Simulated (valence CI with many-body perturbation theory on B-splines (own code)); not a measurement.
The numbers below are computed, except where a source is named.
Es36+: what the settings do

Level of theory: relativistic CI+MBPT: three valence electrons over a frozen Dirac-Fock core [Kr] 4d10 4f14, a basis of 6 s, 6 p, 5 d, 3 f, 1 g functions for each j, with the one-electron correlation potential Σ1, the two-electron term Σ2, the three-electron term Σ3, Breit, model QED; selected CI, second order for the rest, scaled by the run's own slope (own B-spline code, finite nucleus).

The last digits are not significant, and no measured levels were compared; by estimate large intervals hold to a few tenths of a per cent, small ones and those within an open d or f shell to about a per cent. The list stops below the first excitations out of the core.

The reference run has the lowest level (5s^2 5p1/2) J=1/2 and an ionisation energy of 1366.43 eV. Its largest variational space holds 1875 state functions.

Levels are named by their leading jj configuration (3d3/2^4 stands for four electrons in 3d with j = 3/2), which in mixed levels can hold well under half, so a name can repeat and another be missing. Letters in brackets count levels of one name in rising energy.

Changed runs:
A. cutoff of virtual states (hartree) 19602 → 2520
B. scale of Σ1 1 → 0
C. screening of Σ1 on → off; averaging of valence orbitals over low configurations on → off
D. correlating orbitals by l 3 3 3 2 1 → 0 0 0 0 0 (bad on purpose)

Excitation energies of the reference run in cm⁻¹, and shifts in cm⁻¹:

```tsv
Level	Reference	A	B	C	D
(5s 5p1/2^2) J=1/2	665092	+42	+50	+64	0
(5s^2 5p3/2) J=3/2	951174	-41	-6348	+982	-158
(5s 5p1/2 5p3/2) J=3/2 [a]	1538040	+0.5	-6217	+1047	-709
(5s 5p1/2 5p3/2) J=5/2	1587650	-0.1	-6277	+1051	-255
(5s 5p1/2 5p3/2) J=3/2 [b]	1650520	-1.0	-6339	+1051	+60
(5s 5p1/2 5p3/2) J=1/2	1656610	+0.7	-6273	+1038	+32
Ionisation energy (eV)	1366.43	-0.021	-3.22	+0.36	-0.10
```

Cost: 5 timed runs behind this took 30 to 42 s of wall time each (median 41 s), on one thread of Intel Xeon 6975P-C (Granite Rapids). The hosts were shared with other jobs, which can slow a run.
